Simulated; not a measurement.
Program: an electronic-structure code.

Input:

```yaml
crystal:
  periodic: [false, false, false]
  atoms:
    - { symbol: Sn, position_ang: [0.047806, -0.039252, -0.454672] }
    - { symbol: H, position_ang: [-0.006063, -0.060054, 1.265951] }
    - { symbol: H, position_ang: [1.573333, 0.039907, -1.218979] }
    - { symbol: O, position_ang: [-0.933908, 1.529099, -1.183597] }
    - { symbol: H, position_ang: [-1.86878, 1.539854, -0.933884] }
    - { symbol: Cl, position_ang: [-1.078949, -2.001717, -1.180167] }
    - { symbol: Si, position_ang: [-0.020166, -0.008228, 4.47548] }
    - { symbol: H, position_ang: [-0.764565, -1.202111, 4.973144] }
    - { symbol: H, position_ang: [1.417174, -0.057344, 4.875334] }
    - { symbol: H, position_ang: [-0.664381, 1.261246, 4.923887] }
magnetization:
  spin_polarized: true
  initial_magnetization: 1
basis:
  gaussian: { orbitals: def2-SVP }
hamiltonian:
  xc: b3lyp
neb:
  order_check: false
  images: 5
  f_tol: 0.03
  max_iterations: 8
  initial_path: linear
  final_atoms:
    - { symbol: Sn, position_ang: [0.03214286, -0.06327229, -0.63212622] }
    - { symbol: H, position_ang: [0.01924744, 0.00570989, 2.85700855] }
    - { symbol: H, position_ang: [1.56654695, 0.04553438, -1.4888598] }
    - { symbol: O, position_ang: [-0.94394846, 1.55078489, -1.31623672] }
    - { symbol: H, position_ang: [-1.90799965, 1.47611198, -1.25110659] }
    - { symbol: Cl, position_ang: [-1.14718923, -1.97434832, -1.4984274] }
    - { symbol: Si, position_ang: [0.01999758, -0.00697644, 4.35118095] }
    - { symbol: H, position_ang: [-0.73528998, -1.19792182, 4.83147477] }
    - { symbol: H, position_ang: [1.42678153, -0.07187683, 4.83830428] }
    - { symbol: H, position_ang: [-0.62878804, 1.23765456, 4.85128519] }
  relax_end_points: true
```

Launched with:

```bash
$ dft run input.yaml --threads 4 --pin off --max-ram 5120MiB --backend cpu --events-out ev --progress --plain --runs-dir out
```

**Question.** Does this input run?

**Answer.** The input was rejected before any iteration.

```
Error: invalid value for `basis.gaussian`: such a run doesn't read neb.relax_end_points; remove what it names
```

The B3LYP/def2-SVP path search behind this (10 atoms in its input) lasted 0.03 s of wall time on 4 threads of Arm Neoverse V1. The host was shared, so the time is rough. The program was a development build.
